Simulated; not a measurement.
Calculated with an electronic-structure code (gas phase, PBE0-D4/def2-TZVP geometries, no zero-point term in ΔE). CBS: MP2 limit from def2 TZ/QZ plus the TZ coupled-cluster correction, frozen cores. DFT in def2-TZVPP. B3LYP here is the variant with VWN-RPA as its local correlation; programs differ in this. For Ga outer-core shells are correlated without core-valence functions, which leaves a few kJ/mol of doubt a bond. Scalar relativity is left out up to krypton. One conformer a species, not always the lowest. Close contacts that the SMILES don't draw, and that count in the energies: H···Ga 2.03 Å in `[SiH3]CC[SiH2][SiH2][GaH2]`.

`[SiH3]CC[SiH2][SiH2][GaH2]` + `[CH3][AlH][OH]` → `[CH3][AlH][O][SiH2][GaH2]` + `[SiH3]CC[SiH3]`  (cleavage of the Si–Si bond)

`[SiH3]CC[SiH2][SiH2][GaH2]`:

Z-matrix (Å, degrees):
```
Si
C 1 1.871
H 1 1.486 2 112.1
H 1 1.481 2 112.9 3 125.4
H 1 1.521 2 110.7 3 -114.8
C 2 1.533 1 115.7 3 44.9
H 2 1.096 1 107.1 3 168.9
H 2 1.097 1 106.8 3 -78.4
Si 6 1.894 2 116.2 1 56.1
H 6 1.095 2 110.2 1 -66.0
H 6 1.095 2 109.5 1 177.8
Si 9 2.338 6 111.0 2 39.7
H 9 1.490 6 108.5 2 165.9
H 9 1.495 6 108.8 2 -77.7
Ga 12 2.414 9 107.0 6 -63.5
H 12 1.491 9 108.7 6 174.4
H 12 1.493 9 108.8 6 57.5
H 15 1.578 12 118.2 9 90.3
H 15 1.571 12 122.0 9 -99.7
```

`[CH3][AlH][OH]`:

```xyz
8

C     0.143    0.405    1.192
Al    0.037   -0.509   -0.516
O    -0.512    0.385   -1.855
H    -0.532   -0.051    1.924
H    -0.118    1.462    1.106
H     1.150    0.337    1.616
H     0.426   -2.033   -0.739
H    -0.594    0.004   -2.728
```

`[CH3][AlH][O][SiH2][GaH2]`:

```xyz
13

C     2.088    0.295   -1.947
Al    0.865    1.281   -0.806
O    -0.502    0.489   -0.214
Si   -1.808   -0.186    0.485
Ga   -1.264   -1.283    2.569
H     2.476   -0.589   -1.431
H     2.941    0.899   -2.266
H     1.578   -0.068   -2.846
H     1.052    2.794   -0.377
H    -2.854    0.855    0.727
H    -2.423   -1.174   -0.454
H    -2.360   -2.025    3.424
H     0.210   -1.287    3.136
```

`[SiH3]CC[SiH3]`:

```xyz
14

Si   -1.435    1.224   -1.294
C     0.138    0.514   -0.552
C    -0.137   -0.520    0.547
Si    1.435   -1.221    1.298
H    -2.241    1.888   -0.233
H    -1.133    2.221   -2.358
H    -2.256    0.131   -1.884
H     0.738    1.342   -0.160
H     0.732    0.070   -1.359
H    -0.733   -1.351    0.152
H    -0.737   -0.078    1.350
H     2.245   -0.122    1.892
H     2.251   -1.881    0.242
H     1.133   -2.218    2.360
```

Is it downhill or uphill in electronic energy at CCSD(T)/CBS, and by how much? (Best estimate.)

Computed: Downhill: ΔE = -15.1 kcal/mol.

What do these levels give: PBE-D4, PBE0-D4, B3LYP-D4, PBE, MP2/def2-TZVPP, SCS-MP2/def2-TZVPP? (Estimate.)

The program gave: PBE-D4 -8.3, PBE0-D4 -10.6, B3LYP-D4 -16.4, PBE -12.0, MP2/def2-TZVPP -15.7, SCS-MP2/def2-TZVPP -19.6 kcal/mol.

Largest T1 diagnostic among the species: 0.013.

In def2-TZVPP, CCSD(T) changes the Hartree–Fock value by +17.5 kcal/mol (the triples alone add +2.5 kcal/mol) and MP2 changes it by +17.0 kcal/mol. The D4 term adds +6.0 kcal/mol with B3LYP and +3.3 kcal/mol with PBE0; it sums over pairs of atoms, weighted by their polarisabilities, and B3LYP, whose exchange is more repulsive, gets the larger term. From PBE to PBE0 (25 % exact exchange), in def2-TZVPP and without D4, ΔE moves by −1.9 kcal/mol.

Wall-clock times of runs on species here (8 to 19 atoms): PBE-D4/def2-TZVPP single point (4 runs), 2.4 to 3.1 s each on 2 to 4 threads, plus one NVIDIA H100 GPU for 2 of the runs; PBE0-D4/def2-TZVPP single point (4 runs), 1.8 to 3.4 s each on 2 to 4 threads, plus one NVIDIA H100 GPU for 2 of the runs; B3LYP-D4/def2-TZVPP single point (4 runs), 2.9 to 5.5 s each on 2 to 4 threads, plus one NVIDIA H100 GPU for 2 of the runs; PBE0-D4/def2-TZVP relaxation (4 runs), 17 to 33 s each on 2 to 4 threads, plus one NVIDIA H100 GPU for 2 of the runs; CCSD(T)/def2-TZVPP single point (4 runs), 4.8 s to 2 min each on 2 to 4 threads, plus one NVIDIA H100 GPU for 2 of the runs; PBE0-D4/def2-TZVP vibrational analysis (2 runs), 80 to 98 s each on 2 threads, plus one NVIDIA H100 GPU for one of the runs. They ran on AMD EPYC 7B13 or AMD EPYC 7R13 (where recorded). Some hosts and some GPUs were shared, and the program was a development build.
